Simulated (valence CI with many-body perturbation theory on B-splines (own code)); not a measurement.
Og¹¹³⁺: electric-dipole lines

Method: relativistic CI+MBPT: three valence electrons over a frozen Dirac-Fock core [He], a basis of 11 s, 11 p, 10 d, 8 f, 5 g, 2 h functions for each j, with the one-electron correlation potential Σ1, the two-electron term Σ2, the three-electron term Σ3, Breit, model QED; selected CI, second order for the rest, scaled by the run's own slope (own B-spline code, finite nucleus).

The last digits are not significant, and no measured levels were compared; by estimate large intervals hold to a few tenths of a per cent, small ones and those within an open d or f shell to about a per cent. The start configuration was taken from a lighter ion of the sequence.

Lines 201 to 250 of 595 in falling wavelength, among levels below 58070 eV, chosen from the strongest by gf and those to the six lowest levels. Wavelengths and rates use the calculated energies. Electric multipoles are in the length gauge, E1 and E2 with the static RPA response of the core. Weak lines are less certain than strong ones. Lines between different terms over intervals too small for the method are left out, as are lines whose strength nearly cancels.

Levels are named by their leading jj configuration (3d3/2^4 stands for four electrons in 3d with j = 3/2), which in mixed levels can hold well under half, so a name can repeat and another be missing. Letters in brackets count levels of one name in rising energy.

```
λ vac (nm)                       Upper                       Lower   A (s⁻¹)  S (a.u.) with core polarisation  S without
    0.3744      (2s 2p1/2 5p1/2) J=3/2      (2s 2p1/2 4d3/2) J=5/2  1.09e+14                         1.13e-02   1.13e-02
    0.3741          (2s^2 5p1/2) J=1/2          (2s^2 4d3/2) J=3/2  1.44e+14                         7.45e-03   7.45e-03
    0.3735          (2p1/2^2 5s) J=1/2       (2p1/2^2 4p3/2) J=3/2  1.40e+14                         7.18e-03   7.18e-03
    0.3734  (2s 2p1/2 5p1/2) J=1/2 [b]  (2s 2p1/2 4d3/2) J=3/2 [b]  8.07e+13                         4.15e-03   4.15e-03
    0.3727         (2s 2p1/2 5s) J=3/2  (2s 2p1/2 4p3/2) J=3/2 [b]  5.59e+13                         5.72e-03   5.72e-03
    0.3725         (2s 2p1/2 5s) J=3/2      (2s 2p1/2 4p3/2) J=5/2  1.91e+14                         1.95e-02   1.95e-02
    0.3724     (2s 2p1/2 5s) J=1/2 [a]  (2s 2p1/2 4p3/2) J=3/2 [a]  2.51e+14                         1.28e-02   1.28e-02
    0.3721             (2s^2 5s) J=1/2          (2s^2 4p3/2) J=3/2  2.54e+14                         1.29e-02   1.29e-02
    0.3717     (2s 2p1/2 5s) J=1/2 [b]      (2s 2p1/2 4p3/2) J=1/2  1.10e+14                         5.58e-03   5.58e-03
    0.3717     (2s 2p1/2 5s) J=1/2 [b]  (2s 2p1/2 4p3/2) J=3/2 [b]  1.42e+14                         7.19e-03   7.19e-03
    0.3713          (2p1/2^2 5s) J=1/2      (2s 2p1/2 4d5/2) J=3/2  1.14e+14                         5.78e-03   5.78e-03
    0.3196          (2s^2 5p3/2) J=3/2          (2s^2 4d5/2) J=5/2  5.36e+13                         3.46e-03   3.46e-03
    0.3196       (2p1/2^2 5p3/2) J=3/2       (2p1/2^2 4d5/2) J=5/2  5.32e+13                         3.43e-03   3.43e-03
    0.3196  (2s 2p1/2 5p3/2) J=3/2 [a]  (2s 2p1/2 4d5/2) J=5/2 [a]  5.29e+13                         3.41e-03   3.41e-03
    0.3193      (2s 2p1/2 5p3/2) J=5/2      (2s 2p1/2 4d5/2) J=7/2  4.73e+13                         4.56e-03   4.56e-03
    0.3099       (2p1/2^2 5g7/2) J=7/2       (2p1/2^2 4f7/2) J=7/2  2.49e+13                         2.93e-03   2.93e-03
    0.3099  (2s 2p1/2 5g7/2) J=7/2 [a]  (2s 2p1/2 4f7/2) J=7/2 [a]  2.49e+13                         2.93e-03   2.93e-03
    0.3099          (2s^2 5g7/2) J=7/2          (2s^2 4f7/2) J=7/2  2.49e+13                         2.92e-03   2.92e-03
    0.3098      (2s 2p1/2 5g7/2) J=9/2      (2s 2p1/2 4f7/2) J=9/2  2.37e+13                         3.48e-03   3.48e-03
    0.3062      (2s 2p1/2 5g9/2) J=7/2      (2s 2p1/2 4f7/2) J=5/2  6.71e+14                         7.61e-02   7.61e-02
    0.3061  (2s 2p1/2 5g9/2) J=9/2 [b]  (2s 2p1/2 4f7/2) J=7/2 [b]  6.80e+14                         9.62e-02   9.62e-02
    0.3061      (2s 2p1/2 5g9/2) J=7/2  (2s 2p1/2 4f7/2) J=7/2 [b]  4.43e+13                         5.02e-03   5.02e-03
    0.3060       (2p1/2^2 5g9/2) J=9/2       (2p1/2^2 4f7/2) J=7/2  7.16e+14                         1.01e-01   1.01e-01
    0.3060  (2s 2p1/2 5g9/2) J=9/2 [a]  (2s 2p1/2 4f7/2) J=7/2 [a]  7.15e+14                         1.01e-01   1.01e-01
    0.3060          (2s^2 5g9/2) J=9/2          (2s^2 4f7/2) J=7/2  7.15e+14                         1.01e-01   1.01e-01
    0.3059     (2s 2p1/2 5g9/2) J=11/2      (2s 2p1/2 4f7/2) J=9/2  7.16e+14                         1.21e-01   1.21e-01
    0.3059  (2s 2p1/2 5g9/2) J=9/2 [b]      (2s 2p1/2 4f7/2) J=9/2  3.55e+13                         5.02e-03   5.02e-03
    0.3028      (2s 2p1/2 5f5/2) J=7/2      (2s 2p1/2 4d5/2) J=7/2  2.76e+13                         3.03e-03   3.03e-03
    0.2978      (2s 2p1/2 5f7/2) J=5/2       (2p1/2^2 4p3/2) J=3/2  1.68e+14                         1.32e-02   1.32e-02
    0.2975      (2s 2p1/2 5g7/2) J=5/2      (2s 2p1/2 4f5/2) J=3/2  6.29e+14                         4.90e-02   4.90e-02
    0.2974  (2s 2p1/2 5g7/2) J=7/2 [b]  (2s 2p1/2 4f5/2) J=5/2 [b]  6.59e+14                         6.85e-02   6.85e-02
    0.2974      (2s 2p1/2 5g7/2) J=5/2  (2s 2p1/2 4f5/2) J=5/2 [b]  7.85e+13                         6.11e-03   6.11e-03
    0.2973       (2p1/2^2 5g7/2) J=7/2       (2p1/2^2 4f5/2) J=5/2  7.19e+14                         7.46e-02   7.46e-02
    0.2973  (2s 2p1/2 5g7/2) J=7/2 [a]  (2s 2p1/2 4f5/2) J=5/2 [a]  7.18e+14                         7.45e-02   7.45e-02
    0.2973          (2s^2 5g7/2) J=7/2          (2s^2 4f5/2) J=5/2  7.18e+14                         7.45e-02   7.45e-02
    0.2972      (2s 2p1/2 5g7/2) J=9/2      (2s 2p1/2 4f5/2) J=7/2  7.18e+14                         9.30e-02   9.30e-02
    0.2972  (2s 2p1/2 5g7/2) J=7/2 [b]      (2s 2p1/2 4f5/2) J=7/2  5.90e+13                         6.11e-03   6.11e-03
    0.2969       (2p1/2^2 5f7/2) J=7/2       (2p1/2^2 4d5/2) J=5/2  4.36e+14                         4.50e-02   4.50e-02
    0.2968  (2s 2p1/2 5f7/2) J=7/2 [b]  (2s 2p1/2 4d5/2) J=5/2 [b]  3.94e+14                         4.07e-02   4.07e-02
    0.2968      (2s 2p1/2 5f7/2) J=5/2  (2s 2p1/2 4d5/2) J=5/2 [b]  4.65e+13                         3.60e-03   3.60e-03
    0.2966  (2s 2p1/2 5f7/2) J=7/2 [a]  (2s 2p1/2 4d5/2) J=5/2 [a]  4.29e+14                         4.42e-02   4.42e-02
    0.2964          (2s^2 5f7/2) J=7/2          (2s^2 4d5/2) J=5/2  4.35e+14                         4.47e-02   4.47e-02
    0.2964      (2s 2p1/2 5f7/2) J=9/2      (2s 2p1/2 4d5/2) J=7/2  4.35e+14                         5.60e-02   5.60e-02
    0.2964      (2s 2p1/2 5f7/2) J=5/2      (2s 2p1/2 4d5/2) J=3/2  2.18e+14                         1.69e-02   1.69e-02
    0.2963  (2s 2p1/2 5f7/2) J=7/2 [b]      (2s 2p1/2 4d5/2) J=7/2  3.56e+13                         3.65e-03   3.65e-03
    0.2884      (2s 2p1/2 5d3/2) J=5/2      (2s 2p1/2 4p3/2) J=5/2  4.06e+13                         2.89e-03   2.89e-03
    0.2779      (2s 2p1/2 5f5/2) J=3/2      (2s 2p1/2 4d3/2) J=1/2  3.10e+14                         1.31e-02   1.31e-02
    0.2778       (2p1/2^2 5f5/2) J=5/2       (2p1/2^2 4d3/2) J=3/2  4.07e+14                         2.58e-02   2.58e-02
    0.2778  (2s 2p1/2 5f5/2) J=5/2 [b]  (2s 2p1/2 4d3/2) J=3/2 [b]  3.39e+14                         2.15e-02   2.15e-02
    0.2777      (2s 2p1/2 5f5/2) J=3/2  (2s 2p1/2 4d3/2) J=3/2 [b]  9.86e+13                         4.17e-03   4.17e-03
```

Timing: the calculation behind this took 2 min of wall time on one thread of Arm Neoverse V1. The host was shared, so the time is rough.
